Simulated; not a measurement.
Reactions of CH₇AlOSSi (`C[S][Al]([OH])[SiH3]`).

Computed with an electronic-structure code on PBE0-D4/def2-TZVP structures; ΔE is electronic, products minus reactants. CCSD(T)/CBS adds triple-zeta CCSD(T) − MP2 to the extrapolated MP2 energy (def2 sets, frozen cores). This one scheme is used for every species. DFT in def2-TZVPP. Elements past krypton have def2 core potentials. For Cd outer-core shells are correlated without core-valence functions, which leaves a few kJ/mol of doubt a bond. Each species was taken in one conformer, which may not be the lowest. Close contacts that the SMILES don't draw, and that count in the energies: S···Al 2.50 Å in `[AlH2][O]CS[SiH3]`; S···Al 2.50 Å in `C[Si](O)([AlH2])S`.

```json
{"reaction": "`C[S][Al]([OH])[SiH3]` + `NC(O)(O)F` → `OC(O)(F)N[SiH3]` + `C[S][AlH][OH]`", "ωB97M-V (kJ/mol)": "-38", "B2PLYP (kJ/mol)": "-34", "CCSD(T)/CBS(def2) (kJ/mol)": "-32"}
{"reaction": "`C[S][Al]([OH])[SiH3]` + `[OH][Cd][OH]` → `[OH][Cd][O][SiH3]` + `C[S][AlH][OH]`", "ωB97M-V (kJ/mol)": "-103", "B2PLYP (kJ/mol)": "-104", "CCSD(T)/CBS(def2) (kJ/mol)": "-96"}
{"reaction": "`C[S][Al]([OH])[SiH3]` → `[AlH2][O]CS[SiH3]`", "ωB97M-V (kJ/mol)": "122", "B2PLYP (kJ/mol)": "135", "CCSD(T)/CBS(def2) (kJ/mol)": "133"}
{"reaction": "`C[S][Al]([OH])[SiH3]` → `C[Si](O)([AlH2])S`", "ωB97M-V (kJ/mol)": "31", "B2PLYP (kJ/mol)": "46", "CCSD(T)/CBS(def2) (kJ/mol)": "42"}
{"reaction": "`C[S][Al]([OH])[SiH3]` → `C[S][AlH][OH]` + `[SiH2]`", "ωB97M-V (kJ/mol)": "236", "B2PLYP (kJ/mol)": "238", "CCSD(T)/CBS(def2) (kJ/mol)": "246"}
{"reaction": "`C[S][Al]([OH])[SiH3]` + `OB(Cl)CF` → `[OH][Al]([SiH3])[Cl]` + `CSB(O)CF`", "ωB97M-V (kJ/mol)": "-46", "B2PLYP (kJ/mol)": "-48", "CCSD(T)/CBS(def2) (kJ/mol)": "-47"}
{"reaction": "`C[S][Al]([OH])[SiH3]` → `C[O][AlH][S][SiH3]`", "ωB97M-V (kJ/mol)": "-18", "B2PLYP (kJ/mol)": "-14", "CCSD(T)/CBS(def2) (kJ/mol)": "-10"}
{"reaction": "`C[S][Al]([OH])[SiH3]` + H₂ → `C[S][AlH][OH]` + SiH₄", "ωB97M-V (kJ/mol)": "-17", "B2PLYP (kJ/mol)": "-19", "CCSD(T)/CBS(def2) (kJ/mol)": "-10"}
{"reaction": "`C[S][Al]([OH])[SiH3]` + H–F → `C[S][Al]([F])[SiH3]` + H₂O", "ωB97M-V (kJ/mol)": "-48", "B2PLYP (kJ/mol)": "-49", "CCSD(T)/CBS(def2) (kJ/mol)": "-48"}
{"reaction": "`C[S][Al]([OH])[SiH3]` + H₂ → `[OH][AlH][SiH3]` + CH₃SH", "ωB97M-V (kJ/mol)": "93", "B2PLYP (kJ/mol)": "89", "CCSD(T)/CBS(def2) (kJ/mol)": "98"}
```

Largest T1 diagnostic: 0.017, for `[OH][Cd][OH]`.

Wall-clock times of runs on species here (2 to 12 atoms): PBE0-D4/def2-TZVPP single point (20 runs), 0.05 to 4.9 s each; B97M-V/def2-TZVPP single point (14 runs), 0.15 to 15 s each; wB97M-V/def2-TZVPP single point (20 runs), 0.15 to 18 s each; PBE0-D4/def2-TZVP relaxation (20 runs), 0.15 to 83 s each; PBE0-D4/def2-TZVP vibrational analysis (14 runs), 0.15 s to 3.7 min each; CCSD(T)/def2-TZVPP single point (20 runs), 0.1 s to 7 min each. They ran on 2 to 4 threads of various AMD EPYC, Arm Neoverse and Intel Xeon processors (where recorded). Some hosts were shared, and the program was a development build.
